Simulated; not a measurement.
Input (PBE0/def2-TZVP):

Input:
```yaml
crystal:
  periodic: [false, false, false]
  atoms:
    - {symbol: Lu, position_ang: [0.26366456, -0.02251821, 0.32566565]}
    - {symbol: Cl, position_ang: [0.92777668, 0.36249982, -1.85516708]}
    - {symbol: Cl, position_ang: [-2.02896396, -0.26845318, 0.49503405]}
basis:
  gaussian:
    orbitals: def2-TZVP
hamiltonian:
  xc: {name: PBE0}
magnetization: {spin_polarized: true, initial_magnetization: 1}
```

Output:

```
Functional definition: PBE0
integrals: 0.14 GiB planned
1399 factors; their error is unknown
mean field: 1.54 GiB planned
mean field evaluation 1: about -58677.0752 eV, gradient 2.4e1 eV
mean field evaluation 2: about -58673.8433 eV, gradient 5.6e1 eV
mean field evaluation 4: about -58679.0910 eV, gradient 1.6e0 eV
mean field evaluation 8: about -58679.2808 eV, gradient 2.1e-1 eV
mean field evaluation 16: about -58679.2808 eV, gradient 1.2e-4 eV
mean field -58679.28083934 eV, -2156.4237966007 hartree, gradient 4.0e-5 eV, S^2 0.750811; 0 other end points of the search recorded, 0 dependent functions left out
reference -58679.28087435 eV, -2156.4237978873 hartree; 39, 38 occupied and 131, 132 virtual orbitals, 1399 factors
Total energy: -58679.28087435 eV, -2156.4237978873 hartree
```

This state (charge 0, doublet) is run at the relaxed geometry of the species with charge 1 and multiplicity 1.
